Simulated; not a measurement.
Reaction (cleavage of the Si–Ga bond): `[OH][Ga]([SiH3])[GaH2]` + `C#C[SeH]` → `C#C[Se][SiH3]` + `[OH][GaH][GaH2]`

Program: an electronic-structure code. Geometries: PBE0-D4/def2-TZVP. ΔE: electronic, gas phase. CBS: MP2 limit from def2 TZ/QZ plus the TZ coupled-cluster correction, frozen cores. Functionals use def2-TZVPP. B3LYP here is the variant with VWN-RPA as its local correlation; programs differ in this. HSE06 is defined as in plane-wave codes. For Ga, Se outer-core shells are correlated without core-valence functions, which leaves a few kJ/mol of doubt a bond. Scalar relativity is left out up to krypton. One conformer a species, not always the lowest.

Is it downhill or uphill in electronic energy at CCSD(T)/CBS, and by how much? (An estimate is asked.)

The program gave: Downhill: ΔE = -43.0 kJ/mol.

What do these levels give: PBE-D4, B97M-V, PBE0-D4, B3LYP-D4, HSE06-D4, revPBE, BLYP, r2SCAN, PBE0, MP2/def2-SVP, CCSD/def2-TZVPP, HF/def2-QZVPP? (Best estimate.)

The program gave: PBE-D4 -31.8, B97M-V -40.8, PBE0-D4 -37.0, B3LYP-D4 -38.6, HSE06-D4 -36.9, revPBE -30.0, BLYP -31.7, r2SCAN -39.4, PBE0 -36.2, MP2/def2-SVP -42.4, CCSD/def2-TZVPP -39.9, HF/def2-QZVPP -52.5 kJ/mol.

What do rigid-rotor, harmonic-oscillator terms from PBE0-D4/def2-TZVP frequencies (298.15 K, 1 bar) make of the CCSD(T)/CBS value? (Estimate.)

The program gave: ΔZPE = +1.8 kJ/mol, ΔH = -43.6 kJ/mol, ΔS = -16 J/(mol·K), ΔG = -38.9 kJ/mol. Modes under 50 cm⁻¹ make the entropy rough.

Largest T1 diagnostic among the species: 0.015.

From BLYP to BHLYP (50 % exact exchange), in def2-TZVPP and without D4, ΔE moves by −11.7 kJ/mol. Leaving LDA and LC-ωPBE aside and taking each functional with its dispersion term where it has one, the values, not all of them listed here, spread over 12.6 kJ/mol, from ωB97M-V to PBE-D4.

Wall-clock times of runs on species here (5 to 10 atoms): PBE-D4/def2-TZVPP single point (4 runs), 1.1 to 2.8 s each; PBE0-D4/def2-TZVPP single point (4 runs), 1.4 to 3.4 s each; CCSD(T)/def2-SVP single point (4 runs), 1.8 to 4.9 s each; wB97M-V/def2-TZVPP single point (4 runs), 4.7 to 14 s each; PBE0-D4/def2-TZVP relaxation (4 runs), 9 to 73 s each; PBE0-D4/def2-TZVP vibrational analysis (4 runs), 39 s to 2.3 min each. They ran on 2 to 4 threads of various AMD EPYC, Arm Neoverse and Intel Xeon processors. The hosts were shared, so the times are rough. The program was a development build.
